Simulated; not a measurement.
The nuclear charge of the bismuth ion Bi+ is varied continuously with 82 electrons held in [Hg] 6p2. Calculated with a radial shooting solver on a logarithmic mesh with Libxc functionals: scalar-relativistic Kohn-Sham, SCAN, spin-unpolarised, spherical densities, finite nucleus; meta-GGA in the generalised Kohn-Sham scheme; Fermi nuclear charge, rms radius 5.5211 fm. By the Hellmann-Feynman theorem dE/dZ = E(electron-nucleus)/Z, the electronic potential at the nucleus (averaged over a nucleus of fixed radius). The scalar-relativistic energy here is not variational (the density holds large components alone), so the two differ by a part that grows with Z.

| Z | E (hartree) | E(electron-nucleus)/Z (hartree) | HOMO | e(HOMO) (eV) | <r> HOMO (bohr) |
|---|---|---|---|---|---|
| 82.5 | -21201.6751 | -641.692 | 6p | -7.362 | 2.993 |
| 82.6 | -21266.5431 | -642.921 | 6p | -8.172 | 2.944 |
| 82.7 | -21331.5369 | -644.150 | 6p | -9.001 | 2.898 |
| 82.8 | -21396.6567 | -645.379 | 6p | -9.849 | 2.855 |
| 82.9 | -21461.9027 | -646.610 | 6p | -10.715 | 2.814 |
| 83 | -21527.2747 | -647.841 | 6p | -11.598 | 2.775 |
| 83.1 | -21592.7731 | -649.074 | 6p | -12.499 | 2.738 |
| 83.2 | -21658.3980 | -650.307 | 6p | -13.417 | 2.703 |
| 83.3 | -21724.1491 | -651.541 | 6p | -14.350 | 2.669 |
| 83.4 | -21790.0271 | -652.776 | 6p | -15.300 | 2.637 |
| 83.5 | -21856.0317 | -654.013 | 6p | -16.265 | 2.606 |
| 83.6 | -21922.1633 | -655.250 | 6p | -17.246 | 2.576 |
| 83.7 | -21988.4214 | -656.488 | 6p | -18.242 | 2.547 |
| 83.8 | -22054.8068 | -657.727 | 6p | -19.253 | 2.520 |
| 83.9 | -22121.3195 | -658.967 | 6p | -20.278 | 2.493 |
| 84 | -22187.9595 | -660.208 | 6p | -21.317 | 2.468 |

The central difference of E at Z = 83 is -654.352 hartree, to compare with the third column; the second derivative is -12.6 hartree.

Time and hardware: 16 timed runs behind this needed 0.12 to 0.14 s of wall time each (median 0.13 s), on one thread (processor not recorded).
